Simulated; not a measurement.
Reactions of BFH₇NSi₂ (`B[SiH2]N[SiH2]F`).

Computed with an electronic-structure code on PBE0-D4/def2-TZVP structures; ΔE is electronic, products minus reactants. CCSD(T)/CBS adds triple-zeta CCSD(T) − MP2 to the extrapolated MP2 energy (def2 sets, frozen cores). This one scheme is used for every species. DFT in def2-TZVPP. B3LYP here is the variant with VWN-RPA as its local correlation; programs differ in this. Elements past krypton have def2 core potentials. For Ge, Sb outer-core shells are correlated without core-valence functions, which leaves a few kJ/mol of doubt a bond. Scalar relativity is left out up to krypton. One conformer a species, not always the lowest. Close contacts that the SMILES don't draw, and that count in the energies: H···B 1.38 Å in `B[SiH2][SbH][CH3]`.

| reaction | CCSD(T)/CBS(def2) (kJ/mol) |
| --- | --- |
| `B[SiH2]N[SiH2]F` + `[SiH3][AlH][GeH3]` → `F[SiH2][AlH][GeH3]` + `B[SiH2]N[SiH3]` | 37 |
| `B[SiH2]N[SiH2]F` + `NC[SiH3]` → `B[SiH2]CN` + `F[SiH2]N[SiH3]` | -5 |
| `B[SiH2]N[SiH2]F` + `[CH3][SbH2]` → `B[SiH2][SbH][CH3]` + `N[SiH2]F` | -40 |
| `B[SiH2]N[SiH2]F` + `SS` → `F[SiH2]SS` + `B[SiH2]N` | ? |
| `B[SiH2]N[SiH2]F` + `CO[SiH2]S[SiH3]` → `CO[SiH2]S[SiH2]F` + `B[SiH2]N[SiH3]` | 19 |

Q: Fill in the missing values. (Best estimate.)

A: Computed: `B[SiH2]N[SiH2]F` + `SS` → `F[SiH2]SS` + `B[SiH2]N`: +12.8 kJ/mol.

Largest T1 diagnostic: 0.014, for `B[SiH2][SbH][CH3]`.

Wall-clock times of runs on species here: PBE0-D4/def2-TZVP vibrational analysis (13 runs), 11 s to 7.1 min each. They ran on 2 to 4 threads of various AMD EPYC, Arm Neoverse and Intel Xeon processors (where recorded), plus one NVIDIA H100 GPU for one of the runs. Some shared hosts and GPUs; development build.
